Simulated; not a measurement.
Relaxation path of Cl2GeH (intended: SMILES [Cl][GeH][Cl]) (positions of Ge2 and Cl3 exchanged). Level of theory: PBE0/def2-TZVP, unrestricted as run.

SMILES: [Cl][GeH][Cl]
```xyz
4

Cl    -0.8783    -1.7024    -0.1613
Ge    -0.8686     1.7050    -0.2093
Cl     0.1792     0.0095     0.6209
H      1.5677    -0.0121    -0.2503
```
Charge 0, spin multiplicity 2.

Energy above the end point at the optimiser's evaluations (trial steps that it rejected included):

(evaluation, kcal/mol): (1, 123.01); (2, 101.97); (3, 84.15); (4, 79.06); (5, 75.52); (6, 72.70); (7, 68.10); (8, 61.13); (9, 44.09); (10, 18.25); (11, 8.17); (12, 1.53); (13, 0.22); (14, 0.12); (15, 0.05); (16, 0.02); (17, 0.01); (18, 0.00); (19, 0.00); (20, 0.00); (21, 0.00)

Distances along the way (Å):

```
evaluation  Cl3–H4  Cl1–Ge2  Ge2–H4  Cl1–H4
----------  ------  -------  ------  ------
1             1.64     3.41    2.98    2.97
5             1.31     4.39    3.13    2.78
9             1.47     4.56    3.22    1.86
13            2.38     4.69    3.51    1.29
17            2.42     4.59    3.54    1.29
21            2.42     4.50    3.51    1.29
```

Outcome: it ends as a complex of ClH + ClGe (closest contact Cl3···H4 2.4 Å); not tested (no Hessian) (Cs). Which piece holds the spin is not read from the run. Distances between the pieces and their soft modes are only loosely converged. <S²> = 0.75.
